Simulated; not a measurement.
Charge is removed step by step from the 6s down level of Fm2+, starting from [Xe] 4f14 5d10 5f12 6s(up 1, down 1) 6p6. All-electron calculation, scalar-relativistic Kohn-Sham, PBE, spin-polarised, spherical densities, finite nucleus; open shells are filled with parallel spins first (spin-orbit coupling, left out, can overturn this in heavy ions); Fermi nuclear charge, rms radius 5.89 fm (estimated from 0.836 A^(1/3) + 0.57 fm). Program: a radial shooting solver on a logarithmic mesh with Libxc functionals.

[
 {"removed (e)": "0", "E - E(0) (eV)": "0.000", "eigenvalue (eV)": "-74.044", "E minus straight line (eV)": "0.000"},
 {"removed (e)": "0.25", "E - E(0) (eV)": "18.910", "eigenvalue (eV)": "-77.437", "E minus straight line (eV)": "-1.300"},
 {"removed (e)": "0.5", "E - E(0) (eV)": "38.676", "eigenvalue (eV)": "-80.896", "E minus straight line (eV)": "-1.744"},
 {"removed (e)": "0.75", "E - E(0) (eV)": "59.315", "eigenvalue (eV)": "-84.415", "E minus straight line (eV)": "-1.315"},
 {"removed (e)": "1", "E - E(0) (eV)": "80.839", "eigenvalue (eV)": "-87.986", "E minus straight line (eV)": "0.000"}
]

Removing the whole electron costs 80.839 eV by Delta-SCF, against 74.044 eV from minus the eigenvalue at the starting occupation. Slater's transition state (half an electron removed) gives 80.896 eV. Integrating minus the eigenvalue over the occupation (Janak's theorem) gives 80.936 eV. In this scalar-relativistic scheme the density is built from large components alone, so the theorem holds only approximately. The mean slope of the eigenvalue, de/dn, is 13.9 eV per electron.

Run times: 5 timed runs behind this took 0.45 to 0.46 s of wall time each (median 0.45 s), on one thread (processor not recorded).
